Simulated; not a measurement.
CH6SiTe, SMILES `C[SiH2][TeH]`. The species carries charge 0 and has multiplicity 1. Te: def2 effective core potential.

Cartesian coordinates in Å:
```
C 0.0490 -1.0643 -0.6435
Si -0.0379 0.7660 -0.2855
Te -0.9054 1.2574 2.0074
H 0.4048 -1.2341 -1.6635
H -0.9345 -1.5246 -0.5342
H 0.7363 -1.5588 0.0461
H -1.0100 1.4479 -1.1803
H 1.2980 1.3936 -0.4600
H 0.3997 0.5170 2.7136
```

What are the harmonic wavenumbers in cm⁻¹ at PBE0-D4/def2-TZVP (finite differences of forces, unscaled)? (Best estimate.)

Computed: 127, 157, 168, 328, 413, 526, 663, 687, 736, 878, 888, 934, 1274, 1443, 1448, 2149, 2217, 2226, 3050, 3135, 3149.

Is this a minimum?

Yes, all 21 modes are real.

Give the ideal-gas thermochemistry at 298.15 K and 1 bar (rigid rotor, harmonic oscillator; point group C1, symmetry number 1).

Zero-point energy 159.1 kJ/mol; H(298) − E = 177.8 kJ/mol; entropy 335.2 J/(mol·K), of which translation 173.2, rotation 110.8, vibration 51.2; G(298) − E = 77.8 kJ/mol.

And at 400, 500, 600, 800 and 1000 K?


| T (K) | H − E (kJ/mol) | S (J/mol/K) | G − E (kJ/mol) |
| --- | --- | --- | --- |
| 400 | 188.1 | 365.0 | 42.2 |
| 500 | 199.7 | 390.8 | 4.3 |
| 600 | 212.5 | 414.1 | -35.9 |
| 800 | 240.9 | 454.7 | -122.9 |
| 1000 | 272.1 | 489.6 | -217.4 |

Wall-clock times of runs on this molecule (9 atoms): PBE0-D4/def2-TZVP relaxation, 22 s; PBE0-D4/def2-TZVP vibrational analysis, 2.1 min. They ran on 2 threads (processor not recorded). The program was a development build.
